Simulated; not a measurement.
Results of a calculation; reference values are marked as such.
Kinetic energies: the exact non-interacting value of the Kohn-Sham orbitals and orbital-free approximations, in hartree. Species: Cd [Kr] 4d10 5s2; Mg2+ [Ne]; In2+ [Kr] 4d10 5s1; Lr+ [Rn] 5f14 7s2. Level of theory: non-relativistic Kohn-Sham, LDA (Slater exchange, Perdew-Wang correlation), spin-polarised, spherical densities, point nucleus (a radial shooting solver on a logarithmic mesh with Libxc functionals). Every spin shell is full or empty, so the densities are truly spherical. Functionals are evaluated on that one density, not self-consistently.

| functional | Cd | Mg2+ | In2+ | Lr+ |
|---|---|---|---|---|
| exact | 5459.10 | 197.727 | 5733.10 | 33543.1 |
| Thomas-Fermi | 5166.9 | 182.05 | 5428.0 | 32120 |
| von Weizsacker | 2296.5 | 131.36 | 2396.2 | 10896 |
| TF + vW | 7463.3 | 313.41 | 7824.2 | 43016 |
| TF + vW/9 | 5422.0 | 196.65 | 5694.3 | 33330 |
| TF + vW/5 | 5626.2 | 208.32 | 5907.2 | 34299 |
| LC94 | 5462.9 | 197.86 | 5737.0 | 33556 |
| APBEK | 5466.0 | 198.12 | 5740.2 | 33561 |
| revAPBEK | 5475.9 | 198.96 | 5750.5 | 33601 |
| Perdew 92 | 5422.5 | 196.68 | 5694.8 | 33333 |
| Thakkar | 5428.7 | 197.64 | 5700.7 | 33261 |
| Pearson | 5408.4 | 193.78 | 5680.1 | 33288 |
| LKT | 6521.2 | 265.55 | 6840.4 | 38395 |
| PG1 | 6293.8 | 253.24 | 6603.3 | 37316 |
| DePristo-Kress | 5454.3 | 197.68 | 5727.9 | 33477 |
| Ernzerhof | 5437.5 | 198.31 | 5710.4 | 33392 |

Run times: 4 timed runs behind this took 0.15 to 0.51 s of wall time each, on one thread (processor not recorded).
